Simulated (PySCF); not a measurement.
Molecule: SMILES C#Cc1nsc(N=C)n1, C5H3N3S.

Bonds (- single, = double, # triple, : aromatic): C1#C2, C2-C3, C3:N4, N4:S5, S5:C6, C6-N7, N7=C8, C6:N9, N9:C3. C1 carries H10; C8 carries H11, H12. H12 is cis to C6; H11 is trans to C6.

Frames of a GFN2-xTB Langevin trajectory at 300 K; GIAO PBE0/pcSseg-1 shieldings in PySCF 2.14.0 with density-fitted response routines, gas phase, non-relativistic; equivalent atoms averaged within each frame.

Referencing at the same level of theory: ¹³C (186.93 ppm), ¹H (31.72 ppm) against TMS; NH3 for ¹⁵N (267.73 ppm); CS2 for ³³S (503.73 ppm). The references are static minima.

How do the shifts (ppm) fluctuate along the trajectory?

## Answers


```
         time (fs)     C6     C3     C8    C1    C2     N7     N9     N4   S5   H12
               250  176.3  160.9  151.0  86.3  82.0  389.9  315.9  296.3  358  7.32
               425  194.5  159.4  161.5  84.3  85.1  405.3  306.3  324.5  386  7.91
               625  190.9  160.9  160.5  90.1  85.7  379.6  317.4  345.3  408  7.14
               800  216.9  158.2  164.9  80.8  86.8  397.5  307.4  319.9  448  7.91
              1000  188.4  153.9  164.8  87.3  83.5  380.2  343.6  341.6  405  8.34
    mean of frames  193.4  158.7  160.5  85.8  84.6  390.5  318.1  325.5  401  7.72
standard deviation   14.8    2.9    5.7   3.5   1.9   11.1   15.1   19.6   33  0.49
```

5 frames give an uncertainty of the mean of about the standard deviation over 2.2 at best, since frames this close in time may not be independent; classical motion lacks zero-point vibration, and the reference would need the same averaging.

Timing: 5 timed runs behind this (PBE0/pcSseg-1 NMR shielding; inputs of 12 atoms) needed 58 to 97 s of wall time each (median 61 s), on one thread of AMD EPYC. The hosts were shared, so the times are rough.
